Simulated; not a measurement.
Values are calculated unless marked as measured or tabulated.
The zinc ion Zn24+, 6 electrons, occupied as [He] 2s2 2p1 3s1 (not the ground configuration). Code: a radial shooting solver on a logarithmic mesh with Libxc functionals. Model: Dirac Kohn-Sham, exchange-only LDA, spin-unpolarised, spherical densities, finite nucleus; open shells fill j = l - 1/2 first; Fermi nuclear charge, rms radius 3.9283 fm.

Unscreened Slater integrals over Kohn-Sham orbitals (eV). Large and small components are both included. Empty in this configuration: 2p3/2.

\begin{tabular}{lr}
integral & value \\ \hline
F0(3s1/2,3s1/2) & 49.309 \\
F0(3s1/2,2p1/2) & 64.610 \\
G1(3s1/2,2p1/2) & 6.8433 \\
F0(3s1/2,2s1/2) & 62.891 \\
G0(3s1/2,2s1/2) & 5.4861 \\
F0(3s1/2,1s1/2) & 74.014 \\
G0(3s1/2,1s1/2) & 4.0569 \\
F0(3s1/2,2p3/2) & 64.440 \\
G1(3s1/2,2p3/2) & 6.8095 \\
F0(2p1/2,2p1/2) & 138.87 \\
F0(2p1/2,2s1/2) & 125.33 \\
G1(2p1/2,2s1/2) & 69.400 \\
F0(2p1/2,1s1/2) & 188.04 \\
G1(2p1/2,1s1/2) & 35.513 \\
F0(2p1/2,2p3/2) & 137.73 \\
G2(2p1/2,2p3/2) & 65.375 \\
F0(2s1/2,2s1/2) & 116.97 \\
F0(2s1/2,1s1/2) & 164.30 \\
G0(2s1/2,1s1/2) & 16.797 \\
F0(2s1/2,2p3/2) & 124.54 \\
G1(2s1/2,2p3/2) & 69.793 \\
F0(1s1/2,1s1/2) & 510.31 \\
F0(1s1/2,2p3/2) & 184.45 \\
G1(1s1/2,2p3/2) & 34.837 \\
F0(2p3/2,2p3/2) & 136.62 \\
F2(2p3/2,2p3/2) & 65.556 \\
\end{tabular}

The calculation behind this needed 0.04 s of wall time on one thread of Arm Neoverse V2. The host was shared, so the time is rough.
